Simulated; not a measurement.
The actinium ion Ac+, 88 electrons, occupied as [Rn] 7s2. Calculated with a radial shooting solver on a logarithmic mesh with Libxc functionals: scalar-relativistic Kohn-Sham, PBEsol, spin-polarised, spherical densities, point nucleus.

Normalised radial functions P(r) = r R(r), r in bohr:

| r | 5d | 6s |
|---|---|---|
| 0.001715 | 0.0001 | 0.0805 |
| 0.002343 | 0.0002 | 0.0948 |
| 0.003227 | 0.0005 | 0.1087 |
| 0.004444 | 0.0011 | 0.1187 |
| 0.006071 | 0.0024 | 0.1202 |
| 0.00836 | 0.0056 | 0.1067 |
| 0.01151 | 0.0126 | 0.0704 |
| 0.01573 | 0.0272 | 0.0086 |
| 0.02166 | 0.0572 | -0.0762 |
| 0.02983 | 0.1133 | -0.1564 |
| 0.04075 | 0.2031 | -0.1805 |
| 0.05612 | 0.3266 | -0.0947 |
| 0.07728 | 0.4346 | 0.0967 |
| 0.1056 | 0.4192 | 0.2502 |
| 0.1454 | 0.1585 | 0.1604 |
| 0.2002 | -0.3120 | -0.1806 |
| 0.2735 | -0.6382 | -0.3571 |
| 0.3767 | -0.4056 | -0.0106 |
| 0.5146 | 0.3497 | 0.4765 |
| 0.7087 | 1.0562 | 0.3541 |
| 0.976 | 1.1311 | -0.4003 |
| 1.333 | 0.7104 | -0.9306 |
| 1.836 | 0.2678 | -0.8060 |
| 2.529 | 0.0569 | -0.3704 |
| 3.455 | 0.0064 | -0.0948 |
| 4.758 | 0.0003 | -0.0113 |
| 6.552 | 0.0000 | -0.0005 |
| 8.951 | 0.0000 | 0.0000 |
| 12.33 | 0.0000 | 0.0000 |

5d: eigenvalue -87.269 eV, 2 radial nodes at r = 0.163, 0.452 bohr, <r> = 0.961 bohr, 90 % of the charge inside 1.40 bohr. 6s: eigenvalue -47.743 eV, 5 radial nodes at r = 0.0163, 0.0666, 0.171, 0.379, 0.835 bohr, <r> = 1.59 bohr, 90 % of the charge inside 2.26 bohr.

Run time: the calculation behind this took 0.47 s (wall time) on one thread (processor not recorded).
